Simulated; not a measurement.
A structure relaxed at PBE-D4/def2-SVP, charge 0, singlet:

Cartesian coordinates in Å:
```
Ge 0.593 -0.679 -3.586
C -0.333 0.380 1.976
C -0.129 0.135 0.710
C -0.514 0.618 3.253
C 0.085 -0.107 -0.549
C 0.298 -0.348 -1.804
```

Q: Give its formula and point group.

A: GeC₅ (the lowest singlet isomer of a short search). Point group C∞v (tolerance 0.1 Å).

Q: Summarise the bond lengths by kind (pairs closer than 1.2 times the sum of covalent radii, bridged metal pairs left out).

A: 4 × C–C 1.29 to 1.31 Å; 1 × C–Ge 1.84 Å.

The restricted singlet is unstable towards broken spin symmetry at other levels; at PBE-D4/def2-SVP this wasn't settled. An occupied level lies above an empty one. The structure comes from a short search, and lower isomers may exist.

Time and hardware: the PBE-D4/def2-SVP relaxation behind this (6 atoms in its input) took 9.5 s of wall time on 4 threads of Arm Neoverse V2. The host was shared, so the time is rough. The program was a development build.
